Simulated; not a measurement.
MoO2(CH2SiH3)2 (C₂H₁₀MoO₂Si₂). The state is a singlet with charge 0. Geometry PBE-D4/def2-SVP; atoms count from 1.

Cartesian coordinates in Å:
```
Mo -0.2719 -0.3254 0.2521
O -1.3118 -1.3915 -0.5638
O -0.3619 -0.5784 1.9286
C -0.8728 1.6405 -0.1607
Si -2.6087 2.1651 0.4042
H -0.1190 2.2993 0.3306
H -0.7979 1.7628 -1.2661
H -3.6416 1.2820 -0.2368
H -2.7083 2.0589 1.8991
H -2.8744 3.5933 0.0008
C 1.6931 -0.6987 -0.3780
Si 2.3175 -2.4892 -0.2699
H 1.7362 -0.3684 -1.4426
H 2.3521 -0.0407 0.2338
H 2.1766 -2.9988 1.1368
H 1.5216 -3.3550 -1.2040
H 3.7712 -2.5559 -0.6642
```

In the def2 sets Mo takes a core potential; there is no spin–orbit coupling.

**Question.** Estimate the Mulliken populations from the PBE0/def2-TZVP orbitals of the program.

**Answer.** 
```tsv
atom	charge (e)	d electrons
Mo1	1.30	3.78
O2	-0.54	–
O3	-0.54	–
C4	-0.56	–
Si5	0.13	–
H6	0.17	–
H7	0.17	–
H8	0.00	–
H9	0.00	–
H10	-0.02	–
C11	-0.56	–
Si12	0.13	–
H13	0.17	–
H14	0.17	–
H15	0.00	–
H16	0.00	–
H17	-0.02	–
```
Mulliken values depend strongly on the basis.

**Question.** And the Mayer bond orders between heavy atoms (over 0.3)?

**Answer.** Mo1–O2 1.97 (1.70 Å); Mo1–O3 1.97 (1.70 Å); Mo1–C4 0.96 (2.10 Å); Mo1–C11 0.96 (2.10 Å); C4–Si5 0.98 (1.90 Å); C11–Si12 0.98 (1.90 Å).
